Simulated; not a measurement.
Gd3+, configuration [Xe] 4f7.

Method: scalar-relativistic Kohn-Sham, Wu-Cohen GGA, spin-polarised, spherical densities, finite nucleus; open shells are filled with parallel spins first (spin-orbit coupling, left out, can overturn this in heavy ions); Fermi nuclear charge, rms radius 5.1569 fm; computed with a radial shooting solver on a logarithmic mesh with Libxc functionals.

Energy parts (hartree):
total: -11268.2272
kinetic: 12097.7334
electron-nucleus: -27431.8281
Hartree: 4313.1783
exchange-correlation: -247.3108

Orbitals (lengths in bohr, moments of r in powers of bohr; <r^-3> diverges for s and p1/2; r(max) is where P^2 peaks):
| orbital | occ. | eigenvalue (hartree) | r(max) | <r^2> | <r> | <r^-3> |
|---|---|---|---|---|---|---|
| 1s up | 1 | -1841.670 | 0.01392 | 0.0006551 | 0.02191 | - |
| 1s down | 1 | -1841.670 | 0.01392 | 0.0006551 | 0.02191 | - |
| 2s up | 1 | -304.8362 | 0.07902 | 0.01028 | 0.09330 | - |
| 2s down | 1 | -304.8340 | 0.07902 | 0.01028 | 0.09330 | - |
| 2p up | 3 | -271.4383 | 0.06394 | 0.008282 | 0.08237 | 11430 |
| 2p down | 3 | -271.4368 | 0.06394 | 0.008281 | 0.08236 | 11430 |
| 3s up | 1 | -68.30421 | 0.2243 | 0.06833 | 0.2445 | - |
| 3s down | 1 | -68.20694 | 0.2242 | 0.06821 | 0.2443 | - |
| 3p up | 3 | -57.95335 | 0.2201 | 0.06850 | 0.2431 | 2394 |
| 3p down | 3 | -57.85681 | 0.2200 | 0.06836 | 0.2429 | 2400 |
| 3d up | 5 | -44.25748 | 0.1801 | 0.05757 | 0.2213 | 322.9 |
| 3d down | 5 | -44.18294 | 0.1799 | 0.05740 | 0.2210 | 323.7 |
| 4s up | 1 | -14.56015 | 0.5157 | 0.3452 | 0.5531 | - |
| 4s down | 1 | -14.33341 | 0.5155 | 0.3453 | 0.5531 | - |
| 4p up | 3 | -11.14748 | 0.5382 | 0.3897 | 0.5854 | 535.3 |
| 4p down | 3 | -10.92265 | 0.5379 | 0.3901 | 0.5856 | 534.5 |
| 4d up | 5 | -6.42255 | 0.5591 | 0.4692 | 0.6361 | 60.40 |
| 4d down | 5 | -6.20168 | 0.5587 | 0.4715 | 0.6373 | 60.16 |
| 4f up | 7 | -1.30897 | 0.5663 | 0.9048 | 0.8399 | 8.261 |
| 4f down | 0 | -1.11387 | 0.5692 | 1.016 | 0.8804 | 7.886 |
| 5s up | 1 | -2.78959 | 1.189 | 1.942 | 1.316 | - |
| 5s down | 1 | -2.67667 | 1.203 | 2.005 | 1.336 | - |
| 5p up | 3 | -1.94005 | 1.340 | 2.593 | 1.516 | 78.01 |
| 5p down | 3 | -1.85510 | 1.362 | 2.703 | 1.547 | 72.97 |

The highest occupied level is 4f up at -35.619 eV. For comparison, the ionisation energy in NIST's Atomic Spectra Database is 44.4 eV (semi-empirical). In exact Kohn-Sham theory the highest level is minus the ionisation energy, but local and semilocal functionals leave it too shallow, through self-interaction and a potential that decays too fast; potentials with the right tail come closer. Summed over all electrons, <r^2> = 35.09 bohr^2, which gives a Langevin (diamagnetic) susceptibility term of -27.8 x 10^-6 cm^3/mol. The spin density at the nucleus is 0.12 e/bohr^3 (1s 0.02, 2s -1.07, 3s -15.52, 4s 1.50, 5s 15.20). The density falls to 0.001 e/bohr^3 at r = 3.24 bohr.

Timing: the run behind this took 0.25 s of wall time on one thread (processor not recorded).
